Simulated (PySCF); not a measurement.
A homologous series of growing length: carbosilane methoxy/cyano. Isolated molecules, 0 K electronic values unless said otherwise. One relaxed conformer stands for each flexible species; it need not be the lowest. Strings in code marks are SMILES.

The HOMO–LUMO gap from two functionals at the same geometries (B3LYP-D3(BJ)/def2-SVP), both in PySCF: PBE-D3(BJ)/def2-TZVP and CAM-B3LYP-D3(BJ)/def2-TZVP. 

| species | PBE-D3(BJ)/def2-TZVP (eV) |
|---|---|
| n = 1 (`CO[SiH2]CC#N`) | 6.15 |
| n = 2 (`CO[SiH2]C[SiH2]CC#N`) | 5.75 |
| n = 3 (`CO[SiH2]C[SiH2]C[SiH2]CC#N`) | 5.73 |

Task: What does CAM-B3LYP-D3(BJ)/def2-TZVP give for each?

Result: 
- n = 1 (`CO[SiH2]CC#N`): 11.02
- n = 2 (`CO[SiH2]C[SiH2]CC#N`): 10.60
- n = 3 (`CO[SiH2]C[SiH2]C[SiH2]CC#N`): 10.47
Over these rows, drawn at random from the members with no instability flagged (it was tested for open shells, ions and some series alone), PBE minus CAM-B3LYP-D3(BJ): mean -4.82 eV, from -4.87 eV to -4.74 eV.
